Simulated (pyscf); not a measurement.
Thermochemistry of product channels of F–Si(F)(F)–O–Si(F)(F)–F + F–C•(F)–F on the doublet surface, in kcal/mol, from ωB97M-D3(BJ)/def2-TZVP energies (ideal gas, 1 atm, RRHO with modes under 100 cm⁻¹ raised to 100, one conformer, R ln 2 for chiral ones without a mode under 150 cm⁻¹). Optimised with ωB97X-D3(BJ)/def2-SVP in PySCF.

```json
[
 {"products": "F–C(F)(F)–Si(F)(F)–F + •O–Si(F)(F)–F", "ΔE": "+58.3", "ΔH(298 K)": "+57.6", "ΔG(298 K)": "+56.3", "ΔG(600 K)": "+55.0"},
 {"products": "F–Si•(F)–F + F–C(F)(F)–O–Si(F)(F)–F", "ΔE": "+31.7", "ΔH(298 K)": "+32.0", "ΔG(298 K)": "+31.8", "ΔG(600 K)": "…"}
]
```

Question: What belongs in the gaps?

Answer: 
- F–Si•(F)–F + F–C(F)(F)–O–Si(F)(F)–F, ΔG(600 K): +31.6

These are energies of the channels, which say nothing of barriers.
